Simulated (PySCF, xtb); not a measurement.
B(H)(F)2(HOMe) (CH₅BF₂O), SMILES OC.FBF (of its parts, which are bonded in the computed structure), neutral, multiplicity 1.

GFN2-xTB (xtb) at its own geometry gives an orbital gap of 9.35 eV and a dipole moment of 5.12 D.

The structure is a stationary point at B3LYP-D3(BJ)/def2-SVP.

Task: What does PBE/def2-TZVP in PySCF give? (Estimate from the structure and the level; the computed values follow.)

Result: gap 6.63 eV (levels -7.36 and -0.74 eV), dipole 4.56 D.
